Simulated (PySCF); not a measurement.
# Telling isomers of C$_{4}$H$_{5}$N$_{3}$O apart by NMR

PySCF 2.14 calculation with J: B3LYP/pcJ-1 (spin–dipole term left out of most H,H and C,H couplings), σ from GIAO-PBE0/pcSseg-1 and structure optimised with GFN2-xTB; rapidly exchanging positions averaged, in vacuum, no relativistic terms, one computed conformer.

Referencing at the same level of theory: $^{1}$H, $^{13}$C vs TMS. Multiplet labels drop J under 1 Hz and among equivalent protons, and merge close values. Unscaled 3J(H,H) run several per cent high. Where no couplings were computed, multiplicities follow the n + 1 count of equivalent neighbours, and m marks all less simple cases (inequivalent or close neighbours, rings, F or P nearby). Shifts are as computed. Against solution values, carbons near 30 ppm lie about +3 ppm off and those near 130 ppm about +5 ppm. Of 1211 compounds with measured shifts, 218 miss one by over three times the rms of a fit or turn the order of signals round; such compounds aren't used in these exercises. OH and NH positions are gas-phase values without hydrogen bonding to other molecules.

(1) Tabulate the signals of `Cn1cc(C=O)nn1`, `CC(=O)c1cnn[nH]1`, `Cn1cnc(C=O)n1`, `COc1cnncn1`, `COc1ccnnn1`, `COc1nccnn1` and their relative energies.

(2) What is the quickest way to tell Cn1cc(C=O)nn1 from CC(=O)c1cnn[nH]1?

(3) What is the quickest way to tell Cn1cnc(C=O)n1 from COc1nccnn1?

(4) What is the quickest way to tell Cn1cc(C=O)nn1 from Cn1cnc(C=O)n1?

Answers

(1) 
| SMILES | carbon types | δC | δH | E rel. (kcal/mol) |
| --- | --- | --- | --- | --- |
| Cn1cc(C=O)nn1 | 1×C 2×CH 1×CH3 | 191.3, 154.6, 133.0, 36.3 | 10.46 (s, 1H), 8.16 (s, 1H), 4.28 (s, 3H) | 13.6 |
| CC(=O)c1cnn[nH]1 | 2×C 1×CH 1×CH3 | 191.6, 142.4, 138.4, 29.9 | 11.81 (br s, 1H), 8.12 (s, 1H), 2.67 (s, 3H) | 6.7 |
| Cn1cnc(C=O)n1 | 1×C 2×CH 1×CH3 | 190.1, 163.0, 147.9, 36.7 | 10.27 (s, 1H), 8.04 (s, 1H), 4.22 (s, 3H) | 0.0 |
| COc1cnncn1 | 1×C 2×CH 1×CH3 | 169.5, 160.7, 147.8, 55.5 | 9.44 (s, 1H), 9.35 (s, 1H), 4.18 (s, 3H) | 18.4 |
| COc1ccnnn1 | 1×C 2×CH 1×CH3 | 169.3, 152.8, 110.8, 56.9 | 8.97 (d, 1H), 6.79 (d, 1H), 4.48 (s, 3H) | 36.5 |
| COc1nccnn1 | 1×C 2×CH 1×CH3 | 171.0, 155.2, 150.7, 58.2 | 9.27 (d, 1H), 8.52 (d, 1H), 4.47 (s, 3H) | 20.2 |

Energies are electronic energies at PBE0/pcSseg-1 on these geometries, without zero-point or thermal terms, each for the one conformer computed, which needn't be the lowest.

(2) Both give the same number of carbon signals, but DEPT or the intensities differ. The first has an aldehyde carbonyl carbon (CH) at 191.3 ppm, the second a ketone carbonyl carbon (C) at 191.6 ppm. In the proton spectra the most deshielded non-exchanging signals are 10.46 (s, 1H) and 8.12 (s, 1H).

(3) Both give the same number of carbon signals, with the same numbers of each carbon type, so the positions decide. The first has an aldehyde carbonyl carbon (CH) at 190.1 ppm, the second a methyl carbon bonded to O (CH3) at 58.2 ppm. Their most deshielded carbons lie at 190.1 and 171.0 ppm. In the proton spectra the most deshielded non-exchanging signals are 10.27 (s, 1H) and 9.27 (d, 1H).

(4) Both give the same number of carbon signals, with the same numbers of each carbon type, so the positions decide. The first has an aromatic CH next to a ring nitrogen at 133.0 ppm, the second an aromatic CH between two ring heteroatoms at 147.9 ppm. Their most deshielded carbons lie at 191.3 and 190.1 ppm.

Wall times with 13 atoms in the input: PBE0/pcSseg-1 NMR shielding (6 runs), 17 to 56 s each; B3LYP/pcJ-1 indirect spin-spin coupling (2 runs), 2.4 to 2.7 min each. They ran on one thread of Arm Neoverse V2 or Intel Xeon Platinum 8488C (where recorded). This isn't a like-for-like benchmark. Some hosts were shared, so the times are rough.
